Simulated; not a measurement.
Isolated molecules relaxed with PBE0-D4/def2-TZVP; ΔE leaves out vibrations. CCSD(T)/CBS is the MP2 limit (def2-TZVPP, def2-QZVPP) plus CCSD(T) − MP2 in def2-TZVPP, frozen cores. This one scheme is used for every species. Functionals use def2-TZVPP. Elements past krypton have def2 core potentials. For In outer-core shells are correlated without core-valence functions, which leaves a few kJ/mol of doubt a bond. Each species was taken in one conformer, which may not be the lowest.

Reaction (formal exchange of groups at the In–C bond): `O=[C](O)[In]([OH])[OH]` + CH₄ → `[CH3][In]([OH])[OH]` + `O=CO`

```
           level  ΔE (kJ/mol)  difference from CCSD(T)/CBS
         BLYP-D4         10.8                         16.0
      r2SCANh-D4          1.3                          6.5
      r2SCAN0-D4         -2.4                          2.8
        BHLYP-D4         -2.5                          2.7
    CAM-B3LYP-D4          0.2                          5.4
          B2PLYP         -0.7                          4.5
             PBE          5.7                         10.9
          revPBE          6.5                         11.7
          r2SCAN          3.7                          8.9
         r2SCAN0         -2.9                          2.3
           BHLYP         -4.6                          0.6
   CCSD/def2-SVP         -1.8                          3.4
CCSD(T)/def2-SVP          0.8                          6.0
   HF/def2-TZVPP         -9.5                         -4.3
   MP2/CBS(def2)         -8.6                         -3.4
  CCSD/CBS(def2)         -8.0                         -2.8
     CCSD(T)/CBS         -5.2                            0
```

Largest T1 diagnostic among the species: 0.018.

From r2SCAN to r2SCAN0 (25 % exact exchange), in def2-TZVPP and without D4, ΔE moves by −6.6 kJ/mol. Leaving LDA and LC-ωPBE aside and taking each functional with its dispersion term where it has one, the values, not all of them listed here, spread over 17.0 kJ/mol, from PBE-QIDH to BLYP-D4. At CCSD(T), def2-SVP lies +6.0 kJ/mol from the extrapolated value and def2-TZVPP +1.1 kJ/mol.

CCSD(T)/CBS has its own doubt, a few kJ/mol and more with outer-core shells, so smaller differences from it don't rank the levels.

Wall times of runs on species here (5 to 9 atoms): BLYP-D4/def2-TZVPP single point (4 runs), 0.25 to 2.2 s each on 2 to 4 threads; LC-wPBE/def2-TZVPP single point (3 runs), 1.6 to 2.8 s each on 2 to 4 threads; B3LYP-D4/def2-TZVPP single point (4 runs), 0.4 to 4.7 s each on 2 to 4 threads; r2SCAN0-D4/def2-TZVPP single point (4 runs), 0.5 to 5.5 s each on 2 to 4 threads; PBE0-D4/def2-TZVP relaxation (4 runs), 0.85 to 68 s each on 2 to 4 threads; CCSD(T)/def2-QZVPP single point (2 runs), 4.8 s to 8 min each on 2 threads. They ran on AMD EPYC or Arm Neoverse V1 (where recorded). Some hosts were shared with other jobs. The program was a development build.
